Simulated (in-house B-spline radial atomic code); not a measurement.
At²⁺. Computed with a B-spline radial atomic code. Model: non-relativistic spherical atom: semilocal Troullier-Martins pseudo-atom, one channel per l, against all electrons, high spin, G0W0 and RPA with empty states to l = 8, local potential for every l without a channel, a model core (radius 0 = none) keeps its share of the functional.

The core holds an angular momentum without a channel of its own, so the local potential lets valence electrons into it.

Without relativity these are model numbers for so heavy an element.

What the tables leave out is listed at the end.

The pseudopotential gives back the lowest level of each angular momentum of its own functional in the configuration it was made in; a second state of the same l is only approximately right. Exact exchange, RPA and GW see the smooth pseudo-orbitals and miss the exchange with the core, for which the functional's share stands in. The column with an uncorrelated core keeps all orbitals and exact exchange, and so separates missing core correlation from pseudisation. Only the three outermost levels and the lowest empty one were computed. RPA here is direct RPA, with no exchange kernel, and its energies carry an (l + 1/2)⁻⁴ tail. A hybrid on a potential with a model core restores only its own semilocal share of the core's exchange.

Command:
```bash
python run_psgw.py task.json out
```
Settings (lengths in bohr, energies in hartree):
```
Z                      85
electrons              83
configuration          [Xe] 4f14 5d10 6s2 6p3
generated_in           [Xe] 4f14 5d10 6s2 6p5
functional             lda,vwn
core_shells            12
radius_factor          1.3
core_correction        False
```

Run time, properties included: 23 s on 1 thread of Intel(R) Xeon(R) 6975P-C (Granite Rapids), with other jobs on the host.

Given: made with LDA VWN5; model core radius 0 bohr; local radius 1.497 bohr; mean-field start LDA VWN5.

Valence shells of the generating configuration: 5d, 6s, 6p.

Channel: s 2.516, p 2.895, d 1.25 (radii in bohr).

Computed: largest level miss in the spin-unpolarised generating configuration 0 eV; valence RPA correlation energy all-electron orbitals -0.8173 hartree; valence RPA correlation energy pseudo -1.1545 hartree; pseudo-atom RPA polarisability 15.715 bohr³.

```tsv
level	occupied	mean-field all-electron (eV)	mean-field pseudo minus all (eV)	G0W0 all-electron (eV)	G0W0 uncorrelated core minus all (eV)	G0W0 pseudo minus all (eV)	exchange self-energy all-electron (eV)	exchange self-energy pseudo (eV)
6p up	1	-23.835	0.014	-28.4	0.064	-0.734	-18.971	-17.993
6s down	1	-31.204	0.072	-35.331	0.139	-0.839	-17.531	-15.324
6p down (empty)	0	-21.928	0.038	-18.146	0.088	-0.685	-6.4323	-5.4119
```

Q: What is the all-electron RPA polarisability, core included?

A: 15.723 bohr³.

Given: mean-field start PBE0.

Computed: valence RPA correlation energy all-electron orbitals -0.77357 hartree; valence RPA correlation energy pseudo -1.1098 hartree; pseudo-atom RPA polarisability 13.823 bohr³.

```
          level  occupied  mean-field all-electron (eV)  mean-field pseudo minus all (eV)  G0W0 all-electron (eV)  G0W0 uncorrelated core minus all (eV)  G0W0 pseudo minus all (eV)  exchange self-energy all-electron (eV)  exchange self-energy pseudo (eV)
          6p up         1                       -25.059                            -0.299                 -28.532                                  0.064                      -0.698                                 -18.846                           -18.328
        6s down         1                       -31.614                            -0.126                 -35.268                                  0.142                      -0.723                                 -17.277                           -15.385
6p down (empty)         0                       -20.328                            -0.212                 -17.987                                  0.087                      -0.486                                 -6.1141                           -5.3989
```

Q: What is the all-electron RPA polarisability, core included?

A: 14.396 bohr³.

Given: mean-field start Hartree-Fock.

Computed: valence RPA correlation energy all-electron orbitals -0.67122 hartree; valence RPA correlation energy pseudo -0.99418 hartree; pseudo-atom RPA polarisability 10.383 bohr³.

| level | occupied | mean-field all-electron (eV) | mean-field pseudo minus all (eV) | G0W0 all-electron (eV) | G0W0 uncorrelated core minus all (eV) | G0W0 pseudo minus all (eV) | exchange self-energy all-electron (eV) | exchange self-energy pseudo (eV) |
| --- | --- | --- | --- | --- | --- | --- | --- | --- |
| 6p up | 1 | -28.122 | -1.401 | -28.804 | 0.065 | -0.624 | -18.546 | -19.217 |
| 6s down | 1 | -32.978 | -0.456 | -35.203 | 0.143 | -0.447 | -16.694 | -15.371 |
| 6s up | ? | ? | ? | ? | ? | ? | ? | ? |
| 6p down (empty) | 0 | -15.957 | -0.711 | -17.749 | 0.074 | -0.167 | -5.1905 | -5.1248 |

Q: What belongs in the row 6s up?

A: occupied: 1; mean-field all-electron (eV): -40.376; mean-field pseudo minus all (eV): -1.2; G0W0 all-electron (eV): -38.81; G0W0 uncorrelated core minus all (eV): 0.102; G0W0 pseudo minus all (eV): -0.867; exchange self-energy all-electron (eV): -23.918; exchange self-energy pseudo (eV): -23.554.

Q: What is the all-electron RPA polarisability, core included?

A: 11.881 bohr³.

Among the listed levels the largest G0W0 shift of the pseudo-atom is -0.87 eV, for 6s up on the Hartree-Fock start, while leaving the core uncorrelated moves that level by +0.10 eV. So pseudisation and the lost core exchange, not the missing core correlation, make the error. Not in the tables (levels of low weight, unsolved or above zero; the highest and the empty levels are kept at any weight): on LDA the G0W0 levels 6s up (pseudo minus all -0.28 eV, weights 0.25 and 0.32); on PBE0 the G0W0 levels 6s up (pseudo minus all -0.38 eV, weights 0.28 and 0.34).
